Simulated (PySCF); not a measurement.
## Dipole moment and polarisability of `Cc1cnn(C)c1C`

Compound: C6H10N2.
Cartesian coordinates in Å at the GFN2-xTB level; atoms count from 1:
```xyz
18
C6H10N2 angstrom
C     -2.5050    0.0862    0.1377
C     -1.1099   -0.4331    0.1973
C     -0.6891   -1.7255    0.5437
N      0.6250   -1.8330    0.4892
N      1.0740   -0.6378    0.1145
C      2.4781   -0.4047   -0.0460
C      0.0656    0.2464   -0.0755
C      0.3069    1.6501   -0.4968
H     -2.7476    0.4305   -0.8678
H     -3.2045   -0.6990    0.4125
H     -2.6364    0.9238    0.8230
H     -1.2910   -2.5666    0.8258
H      2.9930   -1.3334    0.1900
H      2.8200    0.3827    0.6294
H      2.7078   -0.1123   -1.0731
H      0.8189    1.6846   -1.4593
H      0.9263    2.1743    0.2322
H     -0.6409    2.1731   -0.5883
```

Level: PBE0/def2-SVPD (PySCF), static field, nuclei fixed, core orbitals frozen in the response. The polarisability tensor in these axes (au):

```
x   101.73   1.46  -3.23
y     1.46  88.32  -8.66
z    -3.23  -8.66  61.39
```

Problem. Give the principal values, the mean and the anisotropy Δα = √{½[(α1 − α2)² + (α2 − α3)² + (α1 − α3)²]}.

Solution. Principal values 58.68, 90.40 and 102.37 au; mean 83.82 au = 12.42 Å³ = 13.82 × 10⁻⁴⁰ C²·m²/J; Δα = 39.10 au (47 % of the mean).

Problem. What is the dipole moment, and where does it point?

Solution. (0.47, 2.57, -0.78) D, 2.73 D in size, pointing from the negative to the positive side. Measured along this direction, the outermost atoms are H12 at the negative end and H16, H17 and H18 at the positive end.

Problem. Find the Langevin capture rate constant for H3O+ (19.018 u) meeting this molecule (110.084 u), k = 2.342 × 10⁻⁹ cm³/s × √(α in Å³ / reduced mass in u).

Solution. The reduced mass is 16.22 u, so k = 2.05 × 10⁻⁹ cm³/s. The formula leaves out the permanent dipole, which adds to the capture rate.

Problem. Form Σ f/ω² (atomic units) for the 8 lowest TDDFT singlets, given as eV and f, and set it beside the mean polarisability, which is this sum over all singlets: 5.91, 0.0001; 6.30, 0.1212; 6.37, 0.0108; 6.63, 0.0012; 6.73, 0.0758; 6.79, 0.0064; 7.05, 0.0007; 7.09, 0.0029.

Solution. They add up to 3.87 au, 4.6 % of the 83.82 au; the largest single term is 2.26 au, from the state at 6.30 eV. Terms in order: 0.00, 2.26, 0.20, 0.02, 1.24, 0.10, 0.01, 0.04 au. Higher excitations give the rest. The strengths listed sum to 0.219.

Problem. Traceless (Buckingham) quadrupole moment about the centre of nuclear charge: eigenvalues?

Solution. -6.01, -3.32, 9.34 D·Å. The values depend on the origin, since the dipole doesn't vanish. The electronic extent ⟨r²⟩ about the same centre is 965 bohr², a root-mean-square distance of 2.12 Å for the 60 electrons.

Isolated species at its GFN2-xTB geometry, gas phase.

Timing: the TDDFT PBE0/def2-SVPD run behind this (18 atoms in its input) took 58 s on one thread (processor not recorded).
